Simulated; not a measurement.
The gold ion Au4+, 75 electrons, occupied as [Xe] 4f14 5d7. Calculated with a radial shooting solver on a logarithmic mesh with Libxc functionals: Dirac Kohn-Sham, LDA (Slater exchange, Perdew-Wang correlation), spin-unpolarised, spherical densities, finite nucleus; open shells fill j = l - 1/2 first; Fermi nuclear charge, rms radius 5.4371 fm.

Unscreened Slater integrals over Kohn-Sham orbitals (cm^-1). Large and small components are both included.

integral          value
F0(5d5/2,5d5/2)  141080
F2(5d5/2,5d5/2)   74300
F4(5d5/2,5d5/2)   49655
F0(5d5/2,5d3/2)  143040
F2(5d5/2,5d3/2)   75252
G2(5d5/2,5d3/2)   75152
G4(5d5/2,5d3/2)   50235
F0(5d5/2,5p3/2)  157370
F2(5d5/2,5p3/2)   79791
G1(5d5/2,5p3/2)   97534
G3(5d5/2,5p3/2)   60655
F0(5d5/2,5p1/2)  161780
G3(5d5/2,5p1/2)   55767
F0(5d3/2,5d3/2)  145110
F2(5d3/2,5d3/2)   76368
F0(5d3/2,5p3/2)  160280
F2(5d3/2,5p3/2)   82174
G1(5d3/2,5p3/2)  101890
G3(5d3/2,5p3/2)   63365
F0(5d3/2,5p1/2)  165020
G1(5d3/2,5p1/2)   94948
F0(5p3/2,5p3/2)  182410
F2(5p3/2,5p3/2)   98422
F0(5p3/2,5p1/2)  190070
G2(5p3/2,5p1/2)   99773
F0(5p1/2,5p1/2)  199190

The run behind this took 0.14 s on one thread (processor not recorded).
